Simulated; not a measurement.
Reactions of C₂H₉AlGe, SMILES `[CH3][AlH][GeH2][CH3]`.

Gas-phase electronic energies from the program, PBE0-D4/def2-TZVP geometries. CCSD(T)/CBS is the MP2 limit (def2-TZVPP, def2-QZVPP) plus CCSD(T) − MP2 in def2-TZVPP, frozen cores. This one scheme is used for every species, atoms too. Functionals use def2-TZVPP. B3LYP here is the variant with VWN-RPA as its local correlation; programs differ in this. Open shells (•) are unrestricted, without spin–orbit coupling. Spin–orbit coupling would lower the free atoms: a little for Al, C; clearly for Ge. Bonds to Br, Ge are less sure, by a few kJ/mol each and by 10 to 20 or more in all where they break to atoms, as the def2 sets lack core-valence functions. Scalar relativity is left out up to krypton. One conformer a species, not always the lowest.

```json
{"reaction": "`[CH3][AlH][GeH2][CH3]` + `CBNC[SiH3]` → `[CH3][AlH][NH]C[SiH3]` + `C[BH][GeH2][CH3]`", "MP2/CBS(def2) (kJ/mol)": "82", "PBE-D4 (kJ/mol)": "94", "B3LYP-D4 (kJ/mol)": "87", "CCSD(T)/CBS(def2) (kJ/mol)": "84"}
{"reaction": "`[CH3][AlH][GeH2][CH3]` → `[CH3][AlH][CH2][GeH3]`", "MP2/CBS(def2) (kJ/mol)": "8", "PBE-D4 (kJ/mol)": "21", "B3LYP-D4 (kJ/mol)": "16", "CCSD(T)/CBS(def2) (kJ/mol)": "12"}
{"reaction": "`[CH3][AlH][GeH2][CH3]` → `[CH3][AlH2]` + `[CH3][GeH]`", "MP2/CBS(def2) (kJ/mol)": "200", "PBE-D4 (kJ/mol)": "193", "B3LYP-D4 (kJ/mol)": "174", "CCSD(T)/CBS(def2) (kJ/mol)": "190"}
{"reaction": "`[CH3][AlH][GeH2][CH3]` + `C[SiH2]N` → `[CH3][AlH][NH][SiH2]C` + `[CH3][GeH3]`", "MP2/CBS(def2) (kJ/mol)": "-94", "PBE-D4 (kJ/mol)": "-76", "B3LYP-D4 (kJ/mol)": "-89", "CCSD(T)/CBS(def2) (kJ/mol)": "-89"}
{"reaction": "`[CH3][AlH][GeH2][CH3]` + `C=N` → `C=[N][GeH2][CH3]` + `[CH3][AlH2]`", "MP2/CBS(def2) (kJ/mol)": "14", "PBE-D4 (kJ/mol)": "31", "B3LYP-D4 (kJ/mol)": "20", "CCSD(T)/CBS(def2) (kJ/mol)": "22"}
{"reaction": "`[CH3][AlH][GeH2][CH3]` + `BN` → `[CH3][AlH][BH]N` + `[CH3][GeH3]`", "MP2/CBS(def2) (kJ/mol)": "65", "PBE-D4 (kJ/mol)": "60", "B3LYP-D4 (kJ/mol)": "62", "CCSD(T)/CBS(def2) (kJ/mol)": "61"}
{"reaction": "`[CH3][AlH][GeH2][CH3]` + `C=C(Br)BC` → `C=[C](Br)[AlH][CH3]` + `C[BH][GeH2][CH3]`", "MP2/CBS(def2) (kJ/mol)": "49", "PBE-D4 (kJ/mol)": "57", "B3LYP-D4 (kJ/mol)": "53", "CCSD(T)/CBS(def2) (kJ/mol)": "49"}
{"reaction": "`[CH3][AlH][GeH2][CH3]` + `C[SiH2]O[SiH2]F` → `[CH3][AlH][SiH2]F` + `C[SiH2][O][GeH2][CH3]`", "MP2/CBS(def2) (kJ/mol)": "126", "PBE-D4 (kJ/mol)": "109", "B3LYP-D4 (kJ/mol)": "118", "CCSD(T)/CBS(def2) (kJ/mol)": "121"}
{"reaction": "`[CH3][AlH][GeH2][CH3]` → Al• + 2 C• + Ge• + 9 H•", "MP2/CBS(def2) (kJ/mol)": "4221", "PBE-D4 (kJ/mol)": "4225", "B3LYP-D4 (kJ/mol)": "4213", "CCSD(T)/CBS(def2) (kJ/mol)": "4233"}
{"reaction": "`[CH3][AlH][GeH2][CH3]` → `[CH3][AlH][GeH3]` + `[CH2]` (triplet)", "MP2/CBS(def2) (kJ/mol)": "476", "PBE-D4 (kJ/mol)": "463", "B3LYP-D4 (kJ/mol)": "450", "CCSD(T)/CBS(def2) (kJ/mol)": "460"}
```

Largest T1 diagnostic: 0.018, for Al•.

Wall times of runs on species here (3 to 15 atoms): PBE0-D4/def2-TZVPP single point (21 runs), 0.5 to 6 s each on 2 to 4 threads, plus one NVIDIA H100 GPU for one of the runs; PBE-D4/def2-TZVPP single point (21 runs), 0.5 to 8 s each on 2 to 4 threads, plus one NVIDIA H100 GPU for one of the runs; CCSD(T)/def2-QZVPP single point (5 runs), 5.5 s to 6.2 min each on 2 threads, plus one NVIDIA H100 GPU for one of the runs; PBE0-D4/def2-TZVP relaxation (21 runs), 2.4 s to 4 min each on 2 to 4 threads, plus one NVIDIA H100 GPU for one of the runs; CCSD(T)/def2-TZVPP single point (21 runs), 1 s to 11 min each on 2 to 4 threads, plus one NVIDIA H100 GPU for one of the runs; PBE0-D4/def2-TZVP vibrational analysis (14 runs), 1.9 s to 4.7 min each on 2 to 4 threads. They ran on various AMD EPYC, Arm Neoverse and Intel Xeon processors (where recorded). Some hosts and some GPUs were shared, and the program was a development build.
